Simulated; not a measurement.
The numbers below are computed, except where a source is named.
Species: the thorium ion Th3+. Configuration: [Rn] 5f1.

Code: a radial shooting solver on a logarithmic mesh with Libxc functionals. Model: Dirac Kohn-Sham, PBEsol, spin-unpolarised, spherical densities, finite nucleus; open shells are shared between the two j in proportion to 2j + 1; Fermi nuclear charge, rms radius 5.7848 fm.

Energy parts (Ry):
part                        energy
total                  -53028.3873
kinetic                 64116.8949
electron-nucleus      -135979.8584
Hartree                 19739.1401
exchange-correlation     -904.5639

Orbitals (lengths in bohr, moments of r in powers of bohr; <r^-3> diverges for s and p1/2):
orbital      occ.  eigenvalue (Ry)  <r^-3>      <r>      <r^2>       <r^4>  small-component weight
1s1/2           2        -8058.915       -  0.01411  0.0002789   2.207e-07                1.21e-01
2s1/2           2        -1494.020       -  0.05849   0.004122  0.00003027                2.84e-02
2p1/2           2        -1441.111       -  0.04747   0.002850  0.00001739                2.85e-02
2p3/2           4        -1188.950   32610  0.05742   0.004018  0.00003172                2.43e-02
3s1/2           2        -375.3267       -   0.1522    0.02666    0.001079                9.70e-03
3p1/2           2        -350.9698       -   0.1431    0.02398   0.0009171                9.67e-03
3p3/2           4        -293.2230    8010   0.1610    0.03014    0.001422                8.43e-03
3d3/2           4        -253.7879    1422   0.1390    0.02268   0.0009059                8.33e-03
3d5/2           6        -241.9305    1108   0.1444    0.02433    0.001028                8.01e-03
4s1/2           2        -95.27642       -   0.3317     0.1244     0.02221                3.49e-03
4p1/2           2        -84.32339       -   0.3304     0.1244     0.02273                3.39e-03
4p3/2           4        -69.43484    2085   0.3665     0.1526     0.03402                2.91e-03
4d3/2           4        -51.74863   345.2   0.3644     0.1531     0.03631                2.71e-03
4d5/2           6        -48.99362   261.9   0.3753     0.1622     0.04066                2.59e-03
4f5/2           6        -25.78560   63.48   0.3677     0.1589     0.04573                2.25e-03
4f7/2           8        -25.08328   59.57   0.3732     0.1636     0.04835                2.20e-03
5s1/2           2        -21.98751       -   0.6986     0.5457      0.4189                1.09e-03
5p1/2           2        -17.80736       -   0.7291     0.5972      0.5111                9.99e-04
5p3/2           4        -14.39428   475.7   0.8089     0.7345      0.7743                8.40e-04
5d3/2           4         -8.26267   63.70   0.9168     0.9554       1.390                6.52e-04
5d5/2           6         -7.76326   47.67   0.9458      1.017       1.577                6.17e-04
5f5/2    0.428571         -1.68486   4.497    1.563      2.968       17.70                2.46e-04
5f7/2    0.571429         -1.63811   4.117    1.600      3.108       19.43                2.36e-04
6s1/2           2         -4.76658       -    1.546      2.666       10.11                2.62e-04
6p1/2           2         -3.57244       -    1.722      3.319       16.01                2.11e-04
6p3/2           4         -3.00089   78.06    1.930      4.163       25.13                1.69e-04
6d3/2           0         -1.60396   6.924    2.607      7.669       89.27                9.22e-05
6d5/2           0         -1.54993   5.190    2.687      8.141       100.3                8.72e-05
7s1/2           0         -1.52564       -    3.407      12.87       229.6                6.26e-05

The highest occupied level is 5f7/2 at -22.288 eV. Summed over all electrons, <r^2> = 52.26 bohr^2, which gives a Langevin (diamagnetic) susceptibility term of -41.4 x 10^-6 cm^3/mol. For comparison, the ionisation energy in NIST's Atomic Spectra Database is 28.65 eV (measured). In exact Kohn-Sham theory the highest level is minus the ionisation energy, but local and semilocal functionals leave it too shallow, through self-interaction and a potential that decays too fast; potentials with the right tail come closer. The electron density at the nucleus is 5.209e+06 e/bohr^3. The density falls to 0.001 e/bohr^3 at r = 3.67 bohr.

Beside tabulated values, note that spin-unpolarised runs miss the spin-polarisation part of the exchange energy of open shells.

Time and hardware: the calculation behind this took 0.21 s of wall time on one thread (processor not recorded).
